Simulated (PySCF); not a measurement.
## Po⁻ (polonium, charge -1) across methods

[Xe] 4f14 5d10 6s2 6p5, 2P determinant. Computed with PySCF 2.14 in aug-cc-pwCVTZ-DK3 (11s10p8d5f1g, 125 functions), with scalar relativity by spin-free X2C-1e.

| method | E (hartree) | mean ε 6s β (eV) | mean ε 6p α (eV) | mean ε 6p β (eV) | Σ⟨r²⟩ (bohr²) | ⟨S²⟩ |
| --- | --- | --- | --- | --- | --- | --- |
| PBE | -22195.83 | -9.820 | 0.218 | 0.726 | 99.50 | 0.754 |
| r2SCAN | -22195.70 | -10.081 | -0.018 | 0.596 | 97.88 | 0.757 |
| LDA | -22182.49 | -10.126 | 0.108 | 0.586 | 98.97 | 0.752 |
| PBE0 | -22195.48 | -11.178 | -0.651 | -0.064 | 97.79 | 0.754 |
| UHF | -22189.30140 | -14.468 | -2.789 | -1.858 | 97.77 | 0.762 |

Spin-orbit coupling, absent here, splits the open shell strongly. The outer electron is barely bound at this level, so radii and moments hang on the diffuse functions.

The highest occupied level is positive at PBE, r2SCAN, LDA: only the finite basis holds that electron, which in a density functional comes from self-interaction.
